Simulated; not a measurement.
**One elementary step**

Start structure (CH$_{5}$AlCl$_{2}$O, singlet), relaxed at PBE0-D4/def2-TZVP:

```csv
atom,x (Å),y (Å),z (Å)
Al1,-0.5423,0.5769,-0.1258
C2,1.3635,0.3516,-0.4241
Cl3,-1.8998,0.0463,-1.6943
Cl4,-1.1993,2.1869,1.0753
H5,-0.2896,-1.6135,1.1765
O6,-1.0101,-1.0088,0.9666
H7,1.7492,1.1744,-1.0332
H8,1.9310,0.3643,0.5120
H9,1.5986,-0.5749,-0.9569
H10,-1.7013,-1.5029,0.5039
```

The step: CH₃AlCl₂ ([CH3][Al]([Cl])[Cl]) + H₂O → AlHCl₂O ([OH][Al]([Cl])[Cl]) + CH₄; bonds formed: C2–H5; dative contacts that become bonds: Al1–O6; bonds broken: Al1–C2, H5–O6. Computed with an electronic-structure code (basis: def2-TZVPP and def2-QZVPP); correlated methods freeze the cores. Extrapolation: Hartree–Fock as exp(−7.88 √X), correlation as X^−2.97. Energies below are by CCSD(T) at an estimated basis limit (MP2 extrapolated from triple and quadruple zeta, plus CCSD(T) − MP2 in triple zeta).

(1) What are the electronic barrier and the energy of the step, from the start structure to the end structure? (An estimate is asked for; the value comes from the calculation.)

No T1 diagnostic of these runs exceeds 0.010.

Results:

(1) The calculation gives: Barrier 96.6 kJ/mol; step energy -41.6 kJ/mol (downhill); reverse barrier, their difference, 138.2 kJ/mol. Barrier and step energy count from the start structure, the reverse barrier from the end structure.

The saddle point: One imaginary mode of 1287i cm⁻¹.
```
  pair  start (Å)  saddle (Å)  end (Å)
Al1–O6       1.98        1.83     1.68
 C2–H5       3.03        1.46     1.10
Al1–C2       1.94        2.09     2.86
 H5–O6       0.96        1.21     2.54
```

Zero-point energy (harmonic, PBE0-D4): ZPE is 168.3 kJ/mol at the start and 157.8 kJ/mol at the saddle, so the barrier goes from 96.6 to 86.1 kJ/mol.

First-order rate constant out of the start structure at 898 K by transition-state theory, with harmonic vibrational free energies alone and no tunnelling: ΔA‡ = 104.6 kJ/mol, so k = (kB T/h) exp(−ΔA‡/kB T) ≈ 10^7 s⁻¹ (an order of magnitude at best: rotation, the number of equivalent paths and anharmonicity are left out).

The step is the kind of ligand exchange by which a precursor binds to a hydroxyl group, or is hydrolysed, in atomic layer deposition of oxides.

Labels in which every atom is bracketed show which atoms are joined, not bond orders.

For scale, one of the runs: CCSD(T)/def2-TZVPP, 258 basis functions, launched by `dft run in.yaml --threads 8 --pin off --events-out ev --progress --plain --max-ram 19148MiB`. Hardware: 8 CPU threads of an Intel Xeon, shared host. Wall time 100 s; peak host memory 5.6 GiB.
